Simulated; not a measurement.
Input: A basis named .json is the Basis Set Exchange file of that set.

Input:
```yaml
crystal:
  periodic: [false, false, false]
  atoms:
    - {symbol: Ge, position_ang: [-0.00516926, 0.00502527, 0.57294344]}
    - {symbol: Cl, position_ang: [1.21986904, 1.42802193, -0.54084538]}
    - {symbol: Cl, position_ang: [-1.21013866, -1.43748127, -0.53763638]}
basis:
  gaussian:
    orbitals: def2-QZVPPD.json
    fitting: {mean_field: def2-universal-jkfit, correlation: def2-QZVPPD-RIFIT.json}
total_charge: -1
magnetization: {spin_polarized: true, initial_magnetization: 1}
correlation: {method: mp2, electrons: outside_noble_gas}
```

Which total energy does the run end on?

-2995.09395 Eh (RI-MP2/def2-QZVPPD). The basis has 253 functions.
